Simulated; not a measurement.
Correlation energies from several functionals, in hartree. Species: He+ 1s1; P3+ [Ne] 3s2; Ru3+ [Kr] 4d5; Cn [Rn] 5f14 6d10 7s2. Method: non-relativistic Kohn-Sham, exchange-only LDA, spin-polarised, spherical densities, point nucleus; computed with a radial shooting solver on a logarithmic mesh with Libxc functionals. Every spin shell is full or empty, so the densities are truly spherical. Functionals are evaluated on that one density, not self-consistently.

functional         He+       P3+     Ru3+       Cn
PW92         -0.029152  -0.99945  -3.9124  -12.201
PBEsol      -0.0083423  -0.52334  -2.4220  -8.2389
LYP                  0  -0.51011  -2.0481  -6.2563
PW91        -0.0071917  -0.49041  -2.3126  -7.9206
OP (B88)             0  -0.49123  -1.9839  -6.1727
TPSS                 0  -0.44512  -2.1326  -7.4112
revTPSS              0  -0.45694  -2.1580  -7.4633
r2SCAN               0  -0.45105  -2.1361  -7.4752
B95                  0  -0.53599  -2.5928  -9.2830
Tao-Mo               0  -0.40090  -2.0510  -7.2878

Timing: 4 timed runs behind this took 0.06 to 0.4 s of wall time each, on one thread (processor not recorded).
